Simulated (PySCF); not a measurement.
Species: 2H-pyran-2-one, C₅H₄O₂.
SMILES: `O=c1cccco1`

The closed-shell ground state was solved at several levels (PySCF, density fitting, gas phase, non-relativistic). Geometry: PBE0-D3(BJ)/def2-SVP; no solvent, vibrations or thermal averaging.

```tsv
level	basis functions	HOMO (eV)	LUMO (eV)	gap (eV)	dipole (D)
PBE0/pcSseg-1	139	-7.10	-1.87	5.23	4.69
B3LYP/pcSseg-2	308	-6.89	-2.10	4.79	4.76
CAM-B3LYP/def2-SVPD	178	-8.35	-0.83	7.52	4.88
```

(1) Estimate the row for B3LYP/pcJ-1, a basis of 229 functions; the other rows only guide the guess.

(2) Over all these levels, which gives the widest orbital gap and which the narrowest?

(3) How far do the dipole and the HOMO energy spread over the levels?

Answers

(1) HOMO -6.87 eV, LUMO -2.04 eV, gap 4.83 eV, dipole 4.71 D.

(2) CAM-B3LYP/def2-SVPD (range-separated hybrid) has the widest, 7.52 eV, and B3LYP/pcSseg-2 (global hybrid, 20 % exact exchange) the narrowest, 4.79 eV. Functional and basis both differ between the two, so the spread mixes both effects.

(3) The dipole runs from 4.69 to 4.88 D (mean 4.76 D) and the HOMO from -8.35 to -6.87 eV.

Wall times with 11 atoms in the input: PBE0/pcSseg-1 NMR shielding, 12 s; B3LYP/pcJ-1 indirect spin-spin coupling, 26 s; B3LYP/pcSseg-2 NMR shielding, 42 s; TDDFT CAM-B3LYP/def2-SVPD, 74 s. They ran on one thread of Intel Xeon at 2.5 GHz (where recorded). This isn't a like-for-like benchmark. Some hosts were shared with other jobs, which can slow a run.
